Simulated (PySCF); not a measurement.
## Lu(III) with different ligands

Computed with PySCF 2.14.0, PBE0, def2-SVP on the ligands, density fitting, scalar-relativistic core potentials, no spin-orbit coupling, vacuum. The metal has def2-SVP with ECP28. Each complex is relaxed within the symmetry of a template of the same shape. Distances are means of the shortest metal–ligand contacts, charges and spins Mulliken's; removal energies are rigid, with the ligand's formal charge and no counterpoise, so too large; for an anion taken off a cation in vacuum most of it is the attraction of opposite charges, and multiply charged cations can part far more cheaply with an electron moved from ligand to metal.

Task: Order these by the energy to remove one first-named ligand, lowest first.
A. LuH3(NH3)
B. LuH3(H2O)
C. Lu(OCH3)3(NH3)

Result: A (9.24), B (9.47), C (9.54).

Task: What else do they give?

Result: 
```json
{"complex": "LuH3(H2O)", "point group": "C1", "M–first ligand (Å)": "1.958", "charge on M (e)": "0.55", "dipole (D)": "5.17", "HOMO–LUMO gap (eV)": "5.65", "removal of one first-named ligand (eV)": "9.47", "strongest infrared band, degenerate modes summed (cm⁻¹)": "1460", "unstable modes (below −25 cm⁻¹)": "0"}
{"complex": "Lu(OCH3)3(NH3)", "point group": "Cs", "M–first ligand (Å)": "1.996", "charge on M (e)": "1.11", "dipole (D)": "5.05", "HOMO–LUMO gap (eV)": "5.96", "removal of one first-named ligand (eV)": "9.54", "strongest infrared band, degenerate modes summed (cm⁻¹)": "–", "unstable modes (below −25 cm⁻¹)": "not given"}
{"complex": "LuH3(NH3)", "point group": "C3v", "M–first ligand (Å)": "1.962", "charge on M (e)": "0.52", "dipole (D)": "5.66", "HOMO–LUMO gap (eV)": "5.70", "removal of one first-named ligand (eV)": "9.24", "strongest infrared band, degenerate modes summed (cm⁻¹)": "1439", "unstable modes (below −25 cm⁻¹)": "0"}
```

Moved off a saddle point of the template and relaxed again: LuH3(H2O). One start shape was tried for each, so a minimum needn't be the lowest isomer.

Cost: 11 timed runs behind this (inputs of 7 to 20 atoms) took 2 s to 7.9 min of wall time each (median 44 s), on 2 to 4 threads of various Arm Neoverse and Intel Xeon processors. The hosts were shared, so the times are rough.
